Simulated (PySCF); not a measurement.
PySCF input for C₂H₉FSi₃, SMILES F[Si@H]1C[SiH2]C[SiH2]1, PBE0/def2-TZVP. Geometry optimised at B3LYP-D3(BJ)/def2-SVP. The structure was generated by enumeration; whether it is a known compound was not checked. Other conformers were not sampled.

```python
import numpy as np
from pyscf import gto, scf, dft, lo
from pyscf.data import radii
from pyscf.prop.polarizability import rks as pol

mol = gto.M(
    atom='''
    F     1.66422081    1.58591515    0.84040785
    Si    1.08868737    0.76377162   -0.45652672
    C     1.21214413   -1.08549146   -0.10374962
    Si   -0.38705080   -1.65042918    0.74897003
    C    -1.77608741   -0.78770835   -0.21537632
    Si   -1.26015594    1.01247574   -0.58203247
    H     1.90856202    1.18453014   -1.62863096
    H     1.29274950   -1.61148465   -1.07322629
    H     2.11839201   -1.32697228    0.47592526
    H    -0.53662943   -3.13598549    0.74439786
    H    -0.39015970   -1.17535239    2.16449415
    H    -1.90050681   -1.31294368   -1.17914022
    H    -2.74352955   -0.84043787    0.30922908
    H    -1.74239525    1.93276484    0.48972701
    H    -1.78153921    1.49038913   -1.89744238
    ''',
    basis='def2-TZVP',
    charge=0,
    spin=0,
    max_memory=1600,
    verbose=4,
)
mf = dft.RKS(mol, xc='pbe0').density_fit(auxbasis='def2-universal-jkfit')
mf.grids.level = 3
mf.conv_tol = 1e-10
mf.max_cycle = 100
mf.kernel()
mf.analyze()

# [left out here: the lines that compute and print the populations, bond orders and multipoles]
```

Log of the run:

```
PySCF version 2.14.0

[INPUT] verbose = 4
[INPUT] num. atoms = 15
[INPUT] num. electrons = 72
[INPUT] charge = 0
[INPUT] spin (= nelec alpha-beta = 2S) = 0
[INPUT] symmetry False subgroup None
[INPUT] Mole.unit = angstrom
[INPUT] Symbol           X                Y                Z      unit          X                Y                Z       unit  Magmom
[INPUT]  1 F      1.664220810000   1.585915150000   0.840407850000 AA    3.144921541702   2.996945290299   1.588140669435 Bohr   0.0
[INPUT]  2 Si     1.088687370000   0.763771620000  -0.456526720000 AA    2.057320964573   1.443319183515  -0.862710469346 Bohr   0.0
[INPUT]  3 C      1.212144130000  -1.085491460000  -0.103749620000 AA    2.290620429199  -2.051281569954  -0.196058367328 Bohr   0.0
[INPUT]  4 Si    -0.387050800000  -1.650429180000   0.748970030000 AA   -0.731420008294  -3.118859138190   1.415348232207 Bohr   0.0
[INPUT]  5 C     -1.776087410000  -0.787708350000  -0.215376320000 AA   -3.356318778188  -1.488553047533  -0.407002258517 Bohr   0.0
[INPUT]  6 Si    -1.260155940000   1.012475740000  -0.582032470000 AA   -2.381349600844   1.913301856366  -1.099881963904 Bohr   0.0
[INPUT]  7 H      1.908562020000   1.184530140000  -1.628630960000 AA    3.606659509547   2.238437550893  -3.077666472387 Bohr   0.0
[INPUT]  8 H      1.292749500000  -1.611484650000  -1.073226290000 AA    2.442942502668  -3.045264642441  -2.028103757783 Bohr   0.0
[INPUT]  9 H      2.118392010000  -1.326972280000   0.475925260000 AA    4.003180723367  -2.507614184090   0.899368397162 Bohr   0.0
[INPUT] 10 H     -0.536629430000  -3.135985490000   0.744397860000 AA   -1.014082653081  -5.926153706710   1.406708083112 Bohr   0.0
[INPUT] 11 H     -0.390159700000  -1.175352390000   2.164494150000 AA   -0.737294977842  -2.221094116953   4.090301141723 Bohr   0.0
[INPUT] 12 H     -1.900506810000  -1.312943680000  -1.179140220000 AA   -3.591437368771  -2.481103972179  -2.228252078259 Bohr   0.0
[INPUT] 13 H     -2.743529550000  -0.840437870000   0.309229080000 AA   -5.184519464151  -1.588197399013   0.584358270951 Bohr   0.0
[INPUT] 14 H     -1.742395250000   1.932764840000   0.489727010000 AA   -3.292649823243   3.652396210789   0.925449924702 Bohr   0.0
[INPUT] 15 H     -1.781539210000   1.490389130000  -1.897442380000 AA   -3.366621187074   2.816427274729  -3.585646435343 Bohr   0.0

nuclear repulsion = 450.534425736438
number of shells = 108
number of NR pGTOs = 399
number of NR cGTOs = 258
basis = def2-TZVP
ecp = {}


[settings echo left out]
init E= -1049.70929554491
  HOMO = -0.294011573652708  LUMO = -0.0698538805908802  gap/eV = 6.09964
cycle= 1 E= -1049.4897445612  delta_E= 0.22  |g|= 0.683  |ddm|= 2.89
  HOMO = -0.246999459194669  LUMO = -0.0156064719390474  gap/eV = 6.29652
cycle= 2 E= -1049.39054506509  delta_E= 0.0992  |g|= 1.03  |ddm|= 1.01
  HOMO = -0.281741042808913  LUMO = -0.022897883307315  gap/eV = 7.04348
cycle= 3 E= -1049.57745136007  delta_E= -0.187  |g|= 0.0933  |ddm|= 0.642
  HOMO = -0.284650673522956  LUMO = -0.0237935304541767  gap/eV = 7.09828
cycle= 4 E= -1049.57857440415  delta_E= -0.00112  |g|= 0.0421  |ddm|= 0.0724
  HOMO = -0.283990611239389  LUMO = -0.0229095296501372  gap/eV = 7.10438
cycle= 5 E= -1049.57896378927  delta_E= -0.000389  |g|= 0.00809  |ddm|= 0.0318
  HOMO = -0.284456507669787  LUMO = -0.0233559242455037  gap/eV = 7.10491
cycle= 6 E= -1049.57898131734  delta_E= -1.75e-05  |g|= 0.00161  |ddm|= 0.00772
  HOMO = -0.284258061982165  LUMO = -0.023159645895206  gap/eV = 7.10485
cycle= 7 E= -1049.57898207508  delta_E= -7.58e-07  |g|= 0.00039  |ddm|= 0.00168
  HOMO = -0.284291053744056  LUMO = -0.0231827027617584  gap/eV = 7.10512
cycle= 8 E= -1049.57898211429  delta_E= -3.92e-08  |g|= 0.000135  |ddm|= 0.000372
  HOMO = -0.284291926523757  LUMO = -0.0231848298191731  gap/eV = 7.10509
cycle= 9 E= -1049.57898211893  delta_E= -4.65e-09  |g|= 3.57e-05  |ddm|= 0.000117
  HOMO = -0.284289977580179  LUMO = -0.0231832924638102  gap/eV = 7.10507
cycle= 10 E= -1049.57898211924  delta_E= -3.11e-10  |g|= 6.75e-06  |ddm|= 2.81e-05
  HOMO = -0.284290999875247  LUMO = -0.0231838379394148  gap/eV = 7.10509
cycle= 11 E= -1049.57898211925  delta_E= -9.09e-12  |g|= 4.02e-06  |ddm|= 8.48e-06
  HOMO = -0.284290534779891  LUMO = -0.0231835636289826  gap/eV = 7.10508
Extra cycle  E= -1049.57898211925  delta_E= -1.14e-12  |g|= 4.95e-06  |ddm|= 5.75e-06
converged SCF energy = -1049.57898211925
**** SCF Summaries ****
Total Energy =                       -1049.578982119253624
Nuclear Repulsion Energy =             450.534425736437754
One-electron Energy =                -2349.992487763388453
Two-electron Energy =                  849.879079907697133
Two-electron Coulomb Energy =          936.870692764484033
DFT Exchange-Correlation Energy =      -86.991612856786944
HOMO-LUMO gap [eV] =                     7.105082584500382
**** MO energy ****
MO #1   energy= -66.2743662397377  occ= 2
MO #2   energy= -66.2432532253446  occ= 2
MO #3   energy= -66.2402412525438  occ= 2
[...]
pop of  3 Si 2py          1.99988
pop of  3 Si 2pz          1.99988
pop of  3 Si 3px          0.66433
pop of  3 Si 3py          0.82393
pop of  3 Si 3pz          0.78116
pop of  3 Si 4px          0.00572
pop of  3 Si 4py          0.00623
pop of  3 Si 4pz          0.00705
pop of  3 Si 5px          0.00085
pop of  3 Si 5py          0.00048
pop of  3 Si 5pz          0.00049
pop of  3 Si 6px          0.00008
pop of  3 Si 6py          0.00005
pop of  3 Si 6pz          0.00005
pop of  3 Si 3dxy         0.00459
pop of  3 Si 3dyz         0.00503
pop of  3 Si 3dz^2        0.00684
pop of  3 Si 3dxz         0.00511
pop of  3 Si 3dx2-y2      0.00737
pop of  3 Si 4dxy         0.00096
pop of  3 Si 4dyz         0.00053
pop of  3 Si 4dz^2        0.00289
pop of  3 Si 4dxz         0.00097
pop of  3 Si 4dx2-y2      0.00322
pop of  3 Si 4f-3         0.00052
pop of  3 Si 4f-2         0.00011
pop of  3 Si 4f-1         0.00034
pop of  3 Si 4f+0         0.00064
pop of  3 Si 4f+1         0.00002
pop of  3 Si 4f+2         0.00027
pop of  3 Si 4f+3         0.00011
pop of  4 C 1s            1.99991
pop of  4 C 2s            1.11113
pop of  4 C 3s            0.00089
pop of  4 C 4s            0.00335
pop of  4 C 5s            0.00026
pop of  4 C 2px           1.18615
pop of  4 C 2py           1.20303
pop of  4 C 2pz           1.15925
pop of  4 C 3px           0.00169
pop of  4 C 3py           0.00131
pop of  4 C 3pz           0.00135
pop of  4 C 4px           0.00061
pop of  4 C 4py           0.00088
pop of  4 C 4pz           0.00060
pop of  4 C 3dxy          0.00052
pop of  4 C 3dyz          0.00040
pop of  4 C 3dz^2         0.00073
pop of  4 C 3dxz          0.00086
pop of  4 C 3dx2-y2       0.00052
pop of  4 C 4dxy          0.00026
pop of  4 C 4dyz          0.00036
pop of  4 C 4dz^2         0.00020
pop of  4 C 4dxz          0.00038
pop of  4 C 4dx2-y2       0.00034
pop of  4 C 4f-3          0.00016
pop of  4 C 4f-2          0.00017
pop of  4 C 4f-1          0.00044
pop of  4 C 4f+0          0.00025
pop of  4 C 4f+1          0.00004
pop of  4 C 4f+2          0.00061
pop of  4 C 4f+3          0.00028
pop of  5 Si 1s           1.99999
pop of  5 Si 2s           1.99972
pop of  5 Si 3s           1.10440
pop of  5 Si 4s           0.00234
pop of  5 Si 5s           0.00022
pop of  5 Si 2px          1.99988
pop of  5 Si 2py          1.99988
pop of  5 Si 2pz          1.99988
pop of  5 Si 3px          0.90695
pop of  5 Si 3py          0.74250
pop of  5 Si 3pz          0.86135
pop of  5 Si 4px          0.00616
pop of  5 Si 4py          0.00651
pop of  5 Si 4pz          0.00648
pop of  5 Si 5px          0.00033
pop of  5 Si 5py          0.00054
pop of  5 Si 5pz          0.00029
pop of  5 Si 6px          0.00001
pop of  5 Si 6py          0.00006
pop of  5 Si 6pz          0.00004
pop of  5 Si 3dxy         0.00275
pop of  5 Si 3dyz         0.00672
pop of  5 Si 3dz^2        0.00787
pop of  5 Si 3dxz         0.00186
pop of  5 Si 3dx2-y2      0.01029
pop of  5 Si 4dxy         0.00124
pop of  5 Si 4dyz         0.00228
pop of  5 Si 4dz^2        0.00105
pop of  5 Si 4dxz         0.00152
pop of  5 Si 4dx2-y2      0.00100
pop of  5 Si 4f-3         0.00022
pop of  5 Si 4f-2         0.00015
pop of  5 Si 4f-1         0.00051
pop of  5 Si 4f+0         0.00028
pop of  5 Si 4f+1         0.00058
pop of  5 Si 4f+2         0.00017
pop of  5 Si 4f+3         0.00075
pop of  6 H 1s            1.09365
pop of  6 H 2s            0.00376
pop of  6 H 3s            0.00093
pop of  6 H 2px           0.00145
pop of  6 H 2py           0.00051
pop of  6 H 2pz           0.00224
pop of  7 H 1s            0.85246
pop of  7 H 2s            0.00346
pop of  7 H 3s            0.00208
pop of  7 H 2px           0.00013
pop of  7 H 2py           0.00033
pop of  7 H 2pz           0.00047
pop of  8 H 1s            0.84628
pop of  8 H 2s            0.00401
pop of  8 H 3s            0.00225
pop of  8 H 2px           0.00042
pop of  8 H 2py           0.00015
pop of  8 H 2pz           0.00021
pop of  9 H 1s            1.08851
pop of  9 H 2s            0.00318
pop of  9 H 3s            0.00064
pop of  9 H 2px           0.00011
pop of  9 H 2py           0.00335
pop of  9 H 2pz           0.00004
pop of  10 H 1s           1.09364
pop of  10 H 2s           0.00307
pop of  10 H 3s           0.00063
pop of  10 H 2px          0.00006
pop of  10 H 2py          0.00042
pop of  10 H 2pz          0.00316
pop of  11 H 1s           0.85662
pop of  11 H 2s           0.00361
pop of  11 H 3s           0.00212
pop of  11 H 2px          0.00012
pop of  11 H 2py          0.00029
pop of  11 H 2pz          0.00046
pop of  12 H 1s           0.85119
pop of  12 H 2s           0.00373
pop of  12 H 3s           0.00221
pop of  12 H 2px          0.00047
pop of  12 H 2py          0.00016
pop of  12 H 2pz          0.00018
pop of  13 H 1s           1.06456
pop of  13 H 2s           0.00332
pop of  13 H 3s           0.00046
pop of  13 H 2px          0.00037
pop of  13 H 2py          0.00122
pop of  13 H 2pz          0.00173
pop of  14 H 1s           1.06909
pop of  14 H 2s           0.00312
pop of  14 H 3s           0.00051
pop of  14 H 2px          0.00045
pop of  14 H 2py          0.00036
pop of  14 H 2pz          0.00247
 [note: PySCF takes these on meta-Lowdin orbitals]
 ** Mulliken atomic charges  **
charge of    0F =     -0.51238
charge of    1Si =      0.83259
charge of    2C =     -0.70853
charge of    3Si =      0.62242
charge of    4C =     -0.67692
charge of    5Si =      0.32324
charge of    6H =     -0.10252
charge of    7H =      0.14109
charge of    8H =      0.14668
charge of    9H =     -0.09584
charge of   10H =     -0.10097
charge of   11H =      0.13676
charge of   12H =      0.14206
charge of   13H =     -0.07166
charge of   14H =     -0.07602
Dipole moment(X, Y, Z, Debye): -0.74033, -1.51765, -1.43361
Mulliken charges [-0.3351  0.4744 -0.4663  0.2207 -0.4551  0.0602 -0.0382  0.1427  0.1518
 -0.0227 -0.013   0.1451  0.1511 -0.003  -0.0126] spin [0. 0. 0. 0. 0. 0. 0. 0. 0. 0. 0. 0. 0. 0. 0.]
lowdin charges [-0.0317  0.1189 -0.4921  0.2473 -0.5067  0.1787 -0.0344  0.159   0.1523
 -0.028  -0.0222  0.1547  0.1481 -0.0182 -0.0256] spin [0. 0. 0. 0. 0. 0. 0. 0. 0. 0. 0. 0. 0. 0. 0.]
meta_lowdin charges [-0.5124  0.8326 -0.7085  0.6224 -0.6769  0.3232 -0.1025  0.1411  0.1467
 -0.0958 -0.101   0.1368  0.1421 -0.0717 -0.076 ] spin [0. 0. 0. 0. 0. 0. 0. 0. 0. 0. 0. 0. 0. 0. 0.]
IAO charges [-0.5462  0.9565 -0.8677  0.7762 -0.832   0.4224 -0.1343  0.1682  0.1752
 -0.1227 -0.1285  0.1641  0.1702 -0.0982 -0.1032] spin [0. 0. 0. 0. 0. 0. 0. 0. 0. 0. 0. 0. 0. 0. 0.]
bond order F1-Si2: Mayer 1.053, Wiberg (Lowdin) 1.650
bond order Si2-C3: Mayer 0.989, Wiberg (Lowdin) 1.161
bond order Si2-Si4: Mayer 0.053, Wiberg (Lowdin) 0.208
bond order C3-Si4: Mayer 0.975, Wiberg (Lowdin) 1.148
bond order Si2-C5: Mayer 0.009, Wiberg (Lowdin) 0.104
bond order Si4-C5: Mayer 0.979, Wiberg (Lowdin) 1.154
bond order Si2-Si6: Mayer 0.955, Wiberg (Lowdin) 1.014
bond order C3-Si6: Mayer 0.015, Wiberg (Lowdin) 0.104
bond order Si4-Si6: Mayer 0.045, Wiberg (Lowdin) 0.204
bond order C5-Si6: Mayer 0.977, Wiberg (Lowdin) 1.169
bond order Si2-H7: Mayer 0.921, Wiberg (Lowdin) 0.913
bond order C3-H8: Mayer 0.909, Wiberg (Lowdin) 0.831
bond order C3-H9: Mayer 0.920, Wiberg (Lowdin) 0.847
bond order Si4-H10: Mayer 0.953, Wiberg (Lowdin) 0.917
bond order Si4-H11: Mayer 0.961, Wiberg (Lowdin) 0.914
bond order C5-H12: Mayer 0.917, Wiberg (Lowdin) 0.838
bond order C5-H13: Mayer 0.927, Wiberg (Lowdin) 0.853
bond order Si6-H14: Mayer 0.946, Wiberg (Lowdin) 0.923
bond order Si6-H15: Mayer 0.939, Wiberg (Lowdin) 0.928
dipole / D [-0.7403 -1.5177 -1.4336] traceless quadrupole (Buckingham) / D A [[ 2.1282 -3.1086 -2.2327]
 [-3.1086 -2.4403 -0.4118]
 [-2.2327 -0.4118  0.3121]]
ESP charges [-0.2931  0.4978 -0.4224  0.3569 -0.3833  0.1308 -0.1124  0.1236  0.1411
 -0.1129 -0.0782  0.1354  0.1288 -0.0434 -0.0686]
Isotropic polarizability 99.7560144345
Polarizability anisotropy 16.5420571106
 [note: PySCF takes this from the diagonal elements only, so it depends on the axes; the off-diagonal elements are not small here (yz = -10.70 bohr^3) and the full, rotation-invariant anisotropy is larger]
```

The run converged.

Cost: about 2.9 core-minutes (a rough figure).
